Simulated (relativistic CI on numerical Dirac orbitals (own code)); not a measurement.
## Energy levels of Es LI

These numbers are calculated, not measured: Dirac-Coulomb-Breit CI, orbitals from a KLI potential per configuration, model QED (radiative potential, 1s self-energy scaled to tabulated hydrogen-like ionisation energies), unscaled Slater integrals (own radial code, finite nucleus).

Configuration list (outside the closed core [Ar] 3d10): 4s2 4p6 4d10 4f3, 4s2 4p6 4d9 4f4, 4s2 4p6 4d10 4f2 5s, 4s2 4p5 4d10 4f4, 4s2 4p6 4d10 4f2 5p, 4s2 4p6 4d10 4f 5s2, 4s 4p6 4d10 4f4, 4s2 4p6 4d9 4f3 5s, 4s2 4p6 4d10 4f 5s 5p, 4s2 4p6 4d10 4f2 5d, 4s2 4p6 4d9 4f2 5s2, 4s2 4p6 4d10 4f2 6s, 4s 4p6 4d10 4f2 5s2. Levels of other configurations are missing.

The lowest level is 4s2 4p6 4d10 4f3 4I°_9/2, with 60 % of that term; Hund's rules for 4s2 4p6 4d10 4f3 give 4I° with J = 9/2, in agreement.

| No. | Configuration | Term | J | E (eV) | % | Next component (%) | Lifetime (s) |
| --- | --- | --- | --- | --- | --- | --- | --- |
| 1 | 4s2 4p6 4d10 4f3 | 4I° | 9/2 | 0.000 | 60 | 33 2H° |  |
| 2 | 4s2 4p6 4d10 4f3 | 2D° | 3/2 | 8.661 | 43 | 34 4F° |  |
| 3 | 4s2 4p6 4d10 4f3 | 4G° | 5/2 | 14.164 | 43 | 35 2F° | 1.39e-02 |
| 4 | 4s2 4p6 4d10 4f3 | 4I° | 11/2 | 20.155 | 87 | 12 2H° | 7.85e-06 |
| 5 | 4s2 4p6 4d10 4f3 | 2G° | 9/2 | 24.662 | 35 | 29 4I° | 1.24e-05 |
| 6 | 4s2 4p6 4d10 4f3 | 2K° | 13/2 | 27.467 | 54 | 36 4I° | 3.11e-04 |
| 7 | 4s2 4p6 4d10 4f3 | 4F° | 5/2 | 27.938 | 64 | 20 2D° | 1.49e-05 |
| 8 | 4s2 4p6 4d10 4f3 | 4S° | 3/2 | 28.277 | 37 | 31 4F° | 1.59e-05 |
| 9 | 4s2 4p6 4d10 4f3 | 2G° | 7/2 | 28.321 | 54 | 24 4F° | 4.94e-05 |
| 10 | 4s2 4p6 4d10 4f3 | 2L° | 15/2 | 31.502 | 44 | 42 2K° | 3.33e-03 |
| 11 | 4s2 4p6 4d10 4f3 | 4G° | 7/2 | 32.229 | 60 | 20 4F° | 1.23e-05 |
| 12 | 4s2 4p6 4d10 4f3 | 4D° | 1/2 | 34.910 | 63 | 37 2P° | 1.61e-05 |
| 13 | 4s2 4p6 4d10 4f3 | 4D° | 5/2 | 34.979 | 39 | 32 2D° | 1.22e-05 |
| 14 | 4s2 4p6 4d10 4f3 | 4D° | 3/2 | 35.060 | 43 | 36 2D° | 3.36e-05 |
| 15 | 4s2 4p6 4d10 4f3 | 2I° | 11/2 | 35.131 | 43 | 42 2H° | 1.60e-04 |
| 16 | 4s2 4p6 4d10 4f3 | 2H° | 9/2 | 37.976 | 36 | 25 2G° | 1.78e-04 |
| 17 | 4s2 4p6 4d10 4f3 | 4I° | 13/2 | 43.996 | 64 | 33 2K° | 4.85e-06 |
| 18 | 4s2 4p6 4d10 4f3 | 2H° | 9/2 | 48.350 | 41 | 32 4F° | 5.70e-06 |
| 19 | 4s2 4p6 4d10 4f3 | 4F° | 7/2 | 49.159 | 43 | 31 2G° | 8.14e-06 |
| 20 | 4s2 4p6 4d10 4f3 | 4I° | 15/2 | 49.306 | 51 | 43 2L° | 1.07e-05 |
| 21 | 4s2 4p6 4d10 4f3 | 2H° | 11/2 | 49.658 | 69 | 15 4G° | 1.00e-05 |
| 22 | 4s2 4p6 4d10 4f3 | 4D° | 7/2 | 51.091 | 43 | 25 2G° | 1.60e-05 |
| 23 | 4s2 4p6 4d10 4f3 | 4S° | 3/2 | 51.164 | 39 | 30 2D° | 6.26e-06 |
| 24 | 4s2 4p6 4d10 4f3 | 2D° | 5/2 | 53.674 | 69 | 21 4F° | 9.69e-06 |
| 25 | 4s2 4p6 4d10 4f3 | 4G° | 9/2 | 54.150 | 43 | 37 2H° | 6.95e-06 |
| 26 | 4s2 4p6 4d10 4f3 | 4G° | 11/2 | 55.860 | 37 | 37 2I° | 1.18e-05 |
| 27 | 4s2 4p6 4d10 4f3 | 2P° | 1/2 | 55.994 | 63 | 37 4D° | 1.02e-05 |
| 28 | 4s2 4p6 4d10 4f3 | 2I° | 13/2 | 56.680 | 86 | 13 2K° | 1.71e-05 |
| 29 | 4s2 4p6 4d10 4f3 | 2L° | 17/2 | 57.655 | 100 |  | 1.87e-05 |
| 30 | 4s2 4p6 4d10 4f3 | 2D° | 3/2 | 58.500 | 46 | 40 4D° | 5.30e-06 |
| 31 | 4s2 4p6 4d10 4f3 | 2F° | 5/2 | 60.152 | 49 | 30 4D° | 4.20e-06 |
| 32 | 4s2 4p6 4d10 4f3 | 2F° | 7/2 | 63.452 | 38 | 30 2G° | 9.53e-06 |
| 33 | 4s2 4p6 4d10 4f3 | 2G° | 9/2 | 65.151 | 76 | 15 2H° | 1.25e-05 |
| 34 | 4s2 4p6 4d10 4f3 | 2F° | 7/2 | 67.989 | 52 | 37 2G° | 1.21e-05 |
| 35 | 4s2 4p6 4d10 4f3 | 2K° | 15/2 | 69.667 | 51 | 35 4I° | 4.71e-06 |
| 36 | 4s2 4p6 4d10 4f3 | 2G° | 9/2 | 73.619 | 51 | 24 4F° | 4.67e-06 |
| 37 | 4s2 4p6 4d10 4f3 | 2D° | 5/2 | 76.385 | 45 | 41 2F° | 6.20e-06 |
| 38 | 4s2 4p6 4d10 4f3 | 2H° | 11/2 | 76.572 | 52 | 32 4G° | 4.45e-06 |
| 39 | 4s2 4p6 4d10 4f3 | 2D° | 3/2 | 76.855 | 44 | 38 2P° | 4.30e-06 |
| 40 | 4s2 4p6 4d10 4f3 | 2F° | 5/2 | 89.079 | 73 | 19 2D° | 4.62e-06 |
| 41 | 4s2 4p6 4d10 4f3 | 2F° | 7/2 | 92.184 | 65 | 21 2G° | 2.99e-06 |
| 42 | 4s2 4p6 4d9 4f4 | 4H | 9/2 | 332.491 | 22 | 14 6I | 2.97e-10 |
| 43 | 4s2 4p6 4d9 4f4 | 4H | 7/2 | 334.514 | 21 | 18 4G | 4.33e-10 |
| 44 | 4s2 4p6 4d9 4f4 | 4I | 11/2 | 337.370 | 20 | 15 2I | 6.40e-10 |
| 45 | 4s2 4p6 4d9 4f4 | 6H | 5/2 | 337.666 | 24 | 22 4G | 3.44e-10 |
| 46 | 4s2 4p6 4d9 4f4 | 6G | 3/2 | 338.985 | 41 | 30 4F | 9.11e-10 |
| 47 | 4s2 4p6 4d9 4f4 | 4P | 1/2 | 340.335 | 36 | 19 4D | 2.68e-10 |
| 48 | 4s2 4p6 4d9 4f4 | 4D | 3/2 | 341.707 | 19 | 15 4F | 6.49e-10 |
| 49 | 4s2 4p6 4d9 4f4 | 4L | 13/2 | 342.316 | 20 | 19 2K | 2.38e-09 |
| 50 | 4s2 4p6 4d9 4f4 | 4D | 5/2 | 343.026 | 17 | 16 4F | 3.15e-10 |
| 51 | 4s2 4p6 4d9 4f4 | 4H | 9/2 | 345.509 | 17 | 17 2G | 9.41e-10 |
| 52 | 4s2 4p6 4d9 4f4 | 4F | 7/2 | 349.523 | 16 | 15 4G | 6.06e-10 |
| 53 | 4s2 4p6 4d9 4f4 | 6I | 11/2 | 350.052 | 26 | 21 4H | 2.65e-10 |
| 54 | 4s2 4p6 4d9 4f4 | 6H | 9/2 | 353.042 | 25 | 14 4F | 1.95e-10 |
| 55 | 4s2 4p6 4d9 4f4 | 6I | 13/2 | 353.253 | 25 | 24 6K | 4.37e-10 |
| 56 | 4s2 4p6 4d9 4f4 | 4I | 9/2 | 354.344 | 30 | 14 2H | 2.31e-10 |
| 57 | 4s2 4p6 4d9 4f4 | 6P | 3/2 | 354.876 | 31 | 24 6D | 3.86e-10 |
| 58 | 4s2 4p6 4d9 4f4 | 6F | 7/2 | 355.281 | 20 | 19 4F | 1.87e-10 |
| 59 | 4s2 4p6 4d9 4f4 | 6F | 5/2 | 355.394 | 28 | 19 6D | 2.60e-10 |
| 60 | 4s2 4p6 4d9 4f4 | 4K | 15/2 | 356.243 | 21 | 19 6K | 6.00e-10 |
| 61 | 4s2 4p6 4d9 4f4 | 4H | 7/2 | 356.607 | 23 | 22 6G | 7.33e-11 |
| 62 | 4s2 4p6 4d9 4f4 | 4G | 5/2 | 356.917 | 24 | 23 6H | 1.52e-10 |
| 63 | 4s2 4p6 4d9 4f4 | 4I | 13/2 | 357.845 | 19 | 17 2I | 2.27e-10 |
| 64 | 4s2 4p6 4d9 4f4 | 4K | 11/2 | 358.115 | 37 | 12 2I | 3.80e-10 |
| 65 | 4s2 4p6 4d9 4f4 | 4H | 7/2 | 358.558 | 35 | 19 2G | 1.36e-10 |
| 66 | 4s2 4p6 4d9 4f4 | 4L | 17/2 | 358.932 | 25 | 18 4M | 2.33e-10 |
| 67 | 4s2 4p6 4d9 4f4 | 4M | 19/2 | 359.592 | 26 | 18 2M | 1.14e-08 |
| 68 | 4s2 4p6 4d9 4f4 | 6G | 5/2 | 359.856 | 28 | 20 4D | 2.38e-10 |
| 69 | 4s2 4p6 4d9 4f4 | 2N | 21/2 | 360.064 | 30 | 22 4M | 8.57e-01 |
| 70 | 4s2 4p6 4d9 4f4 | 4G | 11/2 | 360.294 | 19 | 14 4I | 3.17e-10 |

Energies count from the lowest computed level; ° marks odd parity; lifetimes are radiative, by E1, M1, E2, M2, E3 decay to levels of this space only; some are left blank where a channel outside the calculation adds to the decay or the decay crosses a small, uncertain gap.

The mean weight of the leading LS term, summed over parents, in these 70 levels is 42 %, and that of the leading jj configuration (from the same eigenvectors) 91 %, so jj coupling describes them better and the LS labels are nominal.

At this charge energies of transitions that change n are usually good to better than 1 %, and those within a shell (Δn = 0) to a few per cent.

LS names give the leading component of a level, which can be under half, so a name can repeat, a term be missing and a line seem to break the LS rules.

Timing: the run behind this needed 2.3 s on one thread (processor not recorded).
